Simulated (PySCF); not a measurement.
Match the calculated data to a structure.

All candidates are C2H12SSi4.

- Rotational structure: rotational constants A, B, C: 1.367, 0.535, 0.458 GHz [GFN2-xTB]
- NMR, other nuclei: isotropic shieldings of nuclei other than C and H, by class: 407 (1 Si), 409 (1 Si), 430 (1 Si), 467 (1 Si), 861 (1 S) ppm [GIAO PBE0/pcSseg-1]
- Dipole: 2.14 D [PBE0/pcSseg-1]
- 1H NMR: chemical shifts (computed TMS as zero) by class: 6.54 (1 H), 6.33 (1 H), 5.84 (1 H), 5.05 (2 H), 4.89 (2 H), 4.45 (2 H), 3.59 (3 H) ppm [GIAO PBE0/pcSseg-1]
- 13C NMR: chemical shifts (computed TMS as zero) by class: 144.2 (1 C), 139.8 (1 C) ppm [GIAO PBE0/pcSseg-1]

The electronic properties come from PySCF, for the isolated species, density fitting. Levels stand in brackets. The structure is a single GFN2-xTB conformer in the gas phase; no vibrational or solvent corrections. NMR classes are plain means over equivalent atoms (diastereotopic ones count apart unless rotation or inversion swaps them), as if these changed places fast.

Question: Which candidate is it?
A. `C=C[SiH2][SiH2]S[SiH2][SiH3]`
B. `CS[Si@@H]1[SiH2]C[SiH2][SiH2]1`
C. `C=C[Si@@H]([SiH3])S[SiH2][SiH3]`
D. `CS[Si]1(C)[SiH2][SiH2][SiH2]1`

Answer: A. It is `C=C[SiH2][SiH2]S[SiH2][SiH3]`. Numbering: `[CH2:1]=[CH:2][SiH2:3][SiH2:4][S:5][SiH2:6][SiH3:7]`. Its formula, C2H12SSi4, gives 1 degree of unsaturation: 0 rings and 1 π bond in the structure found. 2 carbons fall into 2 classes; from least to most shielded: terminal =CH2 carbon [C1] (144.2 ppm), alkene CH carbon [C2] (139.8 ppm). Hydrogen classes from least to most shielded: 1 H on an alkene CH carbon, C2 (6.54 ppm), 1 H on a terminal =CH2 carbon, C1 (6.33 ppm), 1 H on a terminal =CH2 carbon, C1 (5.84 ppm), 2 H on an SiH2 silicon, Si4 (5.05 ppm), 2 H on an SiH2 silicon, Si6 (4.89 ppm), 2 H on an SiH2 silicon, Si3 (4.45 ppm), 3 H on an SiH3 silicon, Si7 (3.59 ppm). The other shieldings belong to: 407 ppm, SiH2 silicon [Si6]; 409 ppm, SiH2 silicon [Si4]; 430 ppm, SiH2 silicon [Si3]; 467 ppm, SiH3 silicon [Si7]; 861 ppm, sulfur bonded to 2 Si [S5]. The optimised geometry has point group C1 and is an asymmetric top.

The others, at the same levels:
- `CS[Si]1(C)[SiH2][SiH2][SiH2]1` fails: its computed 13C shifts are 15.4 (1 C), 1.0 (1 C) ppm, 1H shifts are 4.38 (2 H), 4.08 (2 H), 3.84 (1 H), 3.80 (1 H), 2.12 (3 H), 0.69 (3 H) ppm and rotational constant A is 1.256 GHz (against 1.367 GHz).
- `C=C[Si@@H]([SiH3])S[SiH2][SiH3]` fails: its computed 1H shifts are 6.70 (1 H), 6.52 (1 H), 6.27 (1 H), 5.33 (1 H), 4.90 (1 H), 4.85 (1 H), 3.53 (3 H), 3.49 (3 H) ppm, rotational constant A is 1.424 GHz (against 1.367 GHz) and dipole moment is 1.68 D (against 2.14 D).
- `CS[Si@@H]1[SiH2]C[SiH2][SiH2]1` fails: its computed 13C shifts are 15.3 (1 C), -11.0 (1 C) ppm, 1H shifts are 5.12 (1 H), 4.29 (1 H), 4.11 (1 H), 4.06 (1 H), 4.05 (1 H), 3.48 (1 H), 3.36 (1 H), 2.00 (3 H), 0.45 (1 H), -0.49 (1 H) ppm and rotational constant A is 1.428 GHz (against 1.367 GHz).

Each candidate is one conformer, not necessarily the lowest. The conformers computed, where there is a choice (atom-mapped SMILES and torsion angles):
- `[CH2:1]=[CH:2][SiH2:3][SiH2:4][S:5][SiH2:6][SiH3:7]`: C1–C2–Si3–Si4 -5°, C2–Si3–Si4–S5 -172°, Si3–Si4–S5–Si6 59°, Si4–S5–Si6–Si7 45°
- `[CH3:1][S:2][Si:3]1([CH3:4])[SiH2:5][SiH2:6][SiH2:7]1`: C1–S2–Si3–C4 178°
- `[CH2:1]=[CH:2][Si@@H:3]([SiH3:4])[S:5][SiH2:6][SiH3:7]`: C1–C2–Si3–Si4 -97°, C2–Si3–S5–Si6 65°, Si3–S5–Si6–Si7 74°

The conformers of `CS[Si@@H]1[SiH2]C[SiH2][SiH2]1` aren't listed.

Time and hardware: 4 timed runs behind this (PBE0/pcSseg-1 NMR shielding; inputs of 19 atoms) took 44 to 97 s of wall time each, on one thread of Arm Neoverse N1 or Arm Neoverse V2. The hosts were shared with other jobs, which can slow a run.
